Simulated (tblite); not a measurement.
A geometry optimisation, step by step.

Compound: C3H10AsSi2 (doublet state).
Numbering: `[CH2:1][C@@H:2]1[CH2:3][As:4]([SiH3:5])[SiH2:6]1` (hydrogens: H7, H8 on C1; H9 on C2; H10, H11 on C3; H12, H13, H14 on Si5; H15, H16 on Si6)

Computed with GFN2-xTB (tblite), gas phase: L-BFGS steps from a force-field or distance-geometry start until the largest atomic force falls under 0.01 eV/Å. 9 of its 88 geometries are shown.

Step 0: E = -468.7511 eV, largest atomic force 2.867 eV/Å
```
atom  x, y, z in Å  |  force x, y, z in eV/Å
C1     -1.579   -1.016    0.389   -2.059   1.936  -0.484
C2     -1.268    0.412   -0.063   -0.049  -1.893   0.110
C3     -0.384    0.439   -1.326   -0.687   0.237  -0.873
As4     1.293    1.291   -0.694    0.582  -0.187  -0.210
Si5     2.286   -0.748   -0.119    0.085   0.213  -0.207
Si6    -0.091    1.225    1.134    0.832   0.751   1.176
H7     -2.145   -0.995    1.347    0.766  -0.289  -0.434
H8     -2.203   -1.514   -0.374    0.910  -0.349   0.331
H9     -2.183    1.009   -0.172    0.006  -0.257  -0.082
H10    -0.864    1.096   -2.091    0.245  -0.565   0.150
H11    -0.211   -0.566   -1.765   -0.300   0.506   0.123
H12     1.275   -1.699    0.368    0.084  -0.066  -0.020
H13     3.288   -0.520    0.931    0.015  -0.109  -0.030
H14     2.942   -1.312   -1.321   -0.045  -0.024   0.186
H15    -0.548    2.576    1.529   -0.050  -0.183   0.229
H16     0.387    0.332    2.215   -0.332   0.279   0.036
```

Step 11: E = -469.2958 eV, largest atomic force 0.239 eV/Å
```
atom  x, y, z in Å  |  force x, y, z in eV/Å
C1     -1.788   -0.885    0.333   -0.073   0.015  -0.037
C2     -1.293    0.419   -0.071    0.131   0.164   0.093
C3     -0.443    0.438   -1.362    0.083   0.040  -0.023
As4     1.300    1.264   -0.761   -0.140  -0.137   0.122
Si5     2.307   -0.748   -0.146   -0.013  -0.056   0.014
Si6    -0.037    1.271    1.163   -0.023  -0.025  -0.038
H7     -2.095   -1.069    1.347   -0.060   0.125  -0.022
H8     -1.984   -1.672   -0.376    0.231   0.054  -0.028
H9     -2.101    1.164   -0.180   -0.055  -0.144   0.055
H10    -0.907    1.046   -2.140   -0.064   0.028  -0.083
H11    -0.293   -0.556   -1.785   -0.053  -0.077   0.028
H12     1.331   -1.731    0.355    0.044   0.005  -0.027
H13     3.308   -0.560    0.916   -0.025   0.023  -0.071
H14     2.975   -1.364   -1.303    0.025   0.001  -0.001
H15    -0.568    2.547    1.669   -0.006   0.032  -0.021
H16     0.281    0.443    2.330   -0.004  -0.047   0.039
```

Step 22: E = -469.3800 eV, largest atomic force 0.377 eV/Å
```
atom  x, y, z in Å  |  force x, y, z in eV/Å
C1     -1.801   -0.831    0.305   -0.006  -0.303  -0.149
C2     -1.333    0.473   -0.080    0.061  -0.029   0.022
C3     -0.487    0.448   -1.358    0.179   0.087  -0.095
As4     1.274    1.211   -0.738   -0.076  -0.032   0.027
Si5     2.310   -0.802   -0.174    0.016  -0.014   0.019
Si6    -0.047    1.265    1.198    0.047   0.030  -0.048
H7     -2.227   -0.987    1.276   -0.182  -0.067   0.030
H8     -1.611   -1.687   -0.330   -0.003   0.150   0.346
H9     -2.145    1.208   -0.143   -0.027   0.003  -0.012
H10    -0.929    1.031   -2.170   -0.026   0.130   0.004
H11    -0.379   -0.569   -1.745    0.035   0.023   0.026
H12     1.372   -1.815    0.341    0.081   0.025  -0.036
H13     3.321   -0.542    0.864   -0.041  -0.032  -0.022
H14     3.019   -1.393   -1.323   -0.060   0.022   0.018
H15    -0.561    2.561    1.679    0.047   0.002  -0.020
H16     0.215    0.437    2.388   -0.045   0.006  -0.109
```

Step 33: E = -469.4810 eV, largest atomic force 0.178 eV/Å
```
atom  x, y, z in Å  |  force x, y, z in eV/Å
C1     -1.816   -0.839    0.315    0.073  -0.105   0.065
C2     -1.356    0.459   -0.084   -0.072  -0.045  -0.033
C3     -0.492    0.478   -1.356    0.026   0.009   0.003
As4     1.282    1.202   -0.730   -0.033  -0.086   0.033
Si5     2.318   -0.824   -0.199    0.029  -0.020  -0.004
Si6    -0.048    1.286    1.184    0.028  -0.018   0.059
H7     -2.551   -0.959    1.095    0.086   0.077  -0.135
H8     -1.256   -1.714    0.025   -0.082   0.068   0.081
H9     -2.182    1.172   -0.130   -0.060   0.025  -0.065
H10    -0.931    1.119   -2.128    0.014  -0.037   0.034
H11    -0.398   -0.524   -1.787   -0.023   0.053  -0.017
H12     1.459   -1.903    0.312   -0.027   0.061  -0.005
H13     3.329   -0.563    0.837    0.008  -0.019  -0.031
H14     3.002   -1.394   -1.374   -0.011   0.061   0.015
H15    -0.487    2.610    1.663    0.014  -0.064  -0.018
H16     0.121    0.403    2.346    0.031   0.041   0.018
```

Step 44: E = -469.4916 eV, largest atomic force 0.026 eV/Å
```
atom  x, y, z in Å  |  force x, y, z in eV/Å
C1     -1.806   -0.842    0.329   -0.003   0.018  -0.008
C2     -1.364    0.452   -0.093   -0.016   0.001   0.000
C3     -0.488    0.478   -1.358    0.005  -0.010   0.016
As4     1.281    1.190   -0.718    0.006  -0.008   0.017
Si5     2.326   -0.829   -0.201   -0.007   0.007   0.003
Si6    -0.054    1.274    1.189    0.002  -0.001  -0.023
H7     -2.602   -0.940    1.044    0.001   0.007   0.007
H8     -1.218   -1.716    0.117    0.005  -0.010   0.001
H9     -2.201    1.152   -0.162   -0.011   0.006   0.006
H10    -0.923    1.137   -2.118    0.015  -0.007   0.005
H11    -0.410   -0.514   -1.811    0.012  -0.005   0.000
H12     1.450   -1.894    0.308    0.008   0.015  -0.013
H13     3.349   -0.583    0.826    0.004  -0.016  -0.015
H14     3.002   -1.370   -1.391   -0.002  -0.001  -0.002
H15    -0.475    2.602    1.663   -0.024   0.011   0.002
H16     0.125    0.413    2.364    0.004  -0.005   0.005
```

Step 54: E = -469.4930 eV, largest atomic force 0.034 eV/Å
```
atom  x, y, z in Å  |  force x, y, z in eV/Å
C1     -1.813   -0.840    0.331    0.009   0.005   0.000
C2     -1.367    0.452   -0.095    0.004   0.001   0.011
C3     -0.480    0.473   -1.353    0.002   0.003   0.019
As4     1.284    1.194   -0.704    0.011  -0.006   0.010
Si5     2.334   -0.827   -0.206   -0.016   0.002   0.006
Si6    -0.065    1.280    1.193    0.014  -0.016  -0.027
H7     -2.605   -0.930    1.051   -0.005   0.004  -0.002
H8     -1.223   -1.717    0.131    0.001   0.008  -0.004
H9     -2.204    1.152   -0.170    0.011  -0.005  -0.012
H10    -0.905    1.132   -2.117   -0.006  -0.026  -0.009
H11    -0.394   -0.520   -1.801   -0.002   0.014   0.002
H12     1.445   -1.885    0.295    0.016   0.005  -0.005
H13     3.370   -0.609    0.814   -0.009  -0.004  -0.014
H14     2.995   -1.365   -1.405   -0.009   0.007  -0.002
H15    -0.509    2.602    1.660   -0.009   0.006   0.009
H16     0.129    0.417    2.363   -0.012   0.002   0.019
```

Step 65: E = -469.4940 eV, largest atomic force 0.021 eV/Å
```
atom  x, y, z in Å  |  force x, y, z in eV/Å
C1     -1.812   -0.834    0.336   -0.002  -0.017  -0.012
C2     -1.363    0.456   -0.094   -0.002  -0.005  -0.001
C3     -0.469    0.470   -1.346   -0.001   0.002   0.000
As4     1.288    1.201   -0.692    0.005  -0.012   0.005
Si5     2.334   -0.827   -0.213    0.005  -0.001  -0.004
Si6    -0.070    1.282    1.198   -0.009   0.005   0.013
H7     -2.615   -0.921    1.044   -0.006  -0.001   0.006
H8     -1.218   -1.710    0.147   -0.005   0.000   0.002
H9     -2.199    1.155   -0.179    0.006   0.005   0.000
H10    -0.897    1.113   -2.121    0.007  -0.005  -0.008
H11    -0.374   -0.528   -1.783    0.000   0.003   0.005
H12     1.450   -1.890    0.285   -0.001   0.004   0.000
H13     3.384   -0.630    0.795   -0.001   0.008  -0.002
H14     2.978   -1.353   -1.427   -0.008   0.006  -0.003
H15    -0.537    2.598    1.661    0.013   0.007   0.001
H16     0.112    0.425    2.377   -0.002   0.001  -0.001
```

Step 76: E = -469.4945 eV, largest atomic force 0.023 eV/Å
```
atom  x, y, z in Å  |  force x, y, z in eV/Å
C1     -1.819   -0.834    0.333   -0.001   0.000   0.002
C2     -1.363    0.454   -0.095   -0.001  -0.002  -0.001
C3     -0.461    0.465   -1.341    0.002   0.001  -0.004
As4     1.290    1.204   -0.679   -0.001  -0.005  -0.014
Si5     2.335   -0.826   -0.216    0.006   0.005  -0.005
Si6    -0.076    1.282    1.205   -0.003   0.010   0.020
H7     -2.621   -0.917    1.042   -0.006   0.000   0.000
H8     -1.225   -1.712    0.151   -0.002   0.001  -0.004
H9     -2.195    1.157   -0.186   -0.003   0.001   0.000
H10    -0.886    1.099   -2.126   -0.003   0.002   0.000
H11    -0.360   -0.536   -1.769    0.003  -0.001   0.003
H12     1.453   -1.889    0.282    0.001   0.000   0.004
H13     3.393   -0.631    0.783    0.008  -0.003  -0.001
H14     2.962   -1.341   -1.444    0.000  -0.001   0.005
H15    -0.534    2.604    1.662    0.004  -0.007  -0.002
H16     0.098    0.429    2.387   -0.004  -0.002  -0.003
```

Step 87: E = -469.4947 eV, largest atomic force 0.008 eV/Å
```
atom  x, y, z in Å  |  force x, y, z in eV/Å
C1     -1.825   -0.832    0.333   -0.002   0.004  -0.005
C2     -1.365    0.455   -0.094    0.000  -0.001  -0.005
C3     -0.460    0.461   -1.339    0.008   0.001   0.002
As4     1.289    1.205   -0.675   -0.001  -0.003  -0.007
Si5     2.342   -0.822   -0.218   -0.001   0.001  -0.001
Si6    -0.078    1.282    1.208   -0.004  -0.001   0.005
H7     -2.632   -0.914    1.037   -0.001   0.001   0.001
H8     -1.236   -1.712    0.148   -0.001   0.000   0.002
H9     -2.195    1.159   -0.187    0.002   0.003  -0.002
H10    -0.884    1.091   -2.128    0.001  -0.001   0.008
H11    -0.353   -0.541   -1.762   -0.005   0.001   0.004
H12     1.461   -1.883    0.288    0.002  -0.002   0.003
H13     3.411   -0.633    0.771    0.002   0.006  -0.001
H14     2.959   -1.339   -1.450   -0.001  -0.001  -0.001
H15    -0.527    2.607    1.666   -0.003  -0.006  -0.002
H16     0.086    0.426    2.390    0.003  -0.002  -0.001
```

Task: Summarise the path.

Result: The energy falls by 0.7436 eV from step 0 to step 87; nine tenths of that is first reached at step 26. It rises by more than 0.2 meV at step 28. The largest force goes from 2.867 to 0.008 eV/Å. Among the bonds C2–Si6 changes most, from 1.865 to 2.008 Å; the atoms move by 0.360 Å rms after alignment.

What follows is the cost of the whole relaxation. Hardware: one thread of an Intel Xeon at 2.50 GHz (shared host). Cost: 2.1 s wall.
